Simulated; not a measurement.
Kr4+, configuration [Ar] 3d10 4s2 4p1.75 5s0.25 (fractional occupations, a model configuration).

Method: scalar-relativistic Kohn-Sham, LDA (Slater exchange, Perdew-Zunger correlation), spin-polarised, spherical densities, point nucleus; open shells are filled with parallel spins first; computed with a radial shooting solver on a logarithmic mesh with Libxc functionals.

Energy parts (Ry):
total: -5563.89459
kinetic: 5689.78151
electron-nucleus: -13291.79474
Hartree: 2220.54149
exchange-correlation: -182.42285

Orbitals (lengths in bohr, moments of r in powers of bohr; r(max) is where P^2 peaks; r(90%) holds 90 % of the orbital's charge):
| orbital | occ. | eigenvalue (Ry) | <r^2> | <r^4> | r(90%) | r(max) |
|---|---|---|---|---|---|---|
| 1s up | 1 | -1043.391 | 0.002324 | 0.00001392 | 0.0743 | 0.02712 |
| 1s down | 1 | -1043.375 | 0.002324 | 0.00001392 | 0.0743 | 0.02711 |
| 2s up | 1 | -141.1985 | 0.03981 | 0.002737 | 0.284 | 0.1545 |
| 2s down | 1 | -141.1881 | 0.03981 | 0.002736 | 0.284 | 0.1545 |
| 2p up | 3 | -125.4749 | 0.03141 | 0.001974 | 0.261 | 0.1234 |
| 2p down | 3 | -125.4606 | 0.03141 | 0.001974 | 0.261 | 0.1234 |
| 3s up | 1 | -23.63318 | 0.3240 | 0.1660 | 0.790 | 0.4673 |
| 3s down | 1 | -23.61303 | 0.3236 | 0.1654 | 0.789 | 0.4673 |
| 3p up | 3 | -18.62241 | 0.3417 | 0.1962 | 0.824 | 0.4630 |
| 3p down | 3 | -18.59964 | 0.3410 | 0.1950 | 0.823 | 0.4630 |
| 3d up | 5 | -10.29374 | 0.3753 | 0.2943 | 0.904 | 0.4093 |
| 3d down | 5 | -10.26605 | 0.3725 | 0.2884 | 0.900 | 0.4092 |
| 4s up | 1 | -5.53889 | 2.280 | 7.714 | 2.06 | 1.278 |
| 4s down | 1 | -5.38497 | 2.280 | 7.750 | 2.06 | 1.273 |
| 4p up | 1.75 | -4.32051 | 2.848 | 12.29 | 2.32 | 1.408 |
| 4p down | 0 | -4.16563 | 2.869 | 12.56 | 2.33 | 1.405 |
| 4d up | 0 | -2.59502 | 4.873 | 37.33 | 3.08 | 1.799 |
| 4d down | 0 | -2.45911 | 5.060 | 40.66 | 3.14 | 1.818 |
| 4f up | 0 | -1.36347 | 11.54 | 209.7 | 4.76 | 2.769 |
| 4f down | 0 | -1.27961 | 12.87 | 260.7 | 5.03 | 2.928 |
| 5s up | 0.25 | -2.21313 | 10.34 | 148.4 | 4.29 | 2.919 |
| 5s down | 0 | -2.13372 | 10.67 | 158.6 | 4.37 | 2.951 |
| 5p up | 0 | -1.83092 | 13.05 | 237.4 | 4.83 | 3.294 |
| 5p down | 0 | -1.76333 | 13.59 | 258.2 | 4.94 | 3.345 |
| 6s up | 0 | -1.15666 | 32.28 | 1401 | 7.47 | 5.451 |
| 6s down | 0 | -1.13053 | 33.54 | 1512 | 7.62 | 5.559 |

The highest occupied level is 5s up at -30.111 eV. The configuration is held as typed, so some empty levels lie below it. The density falls to 0.001 e/bohr^3 at r = 3.37 bohr.

The run behind this took 0.2 s of wall time on one thread (processor not recorded).
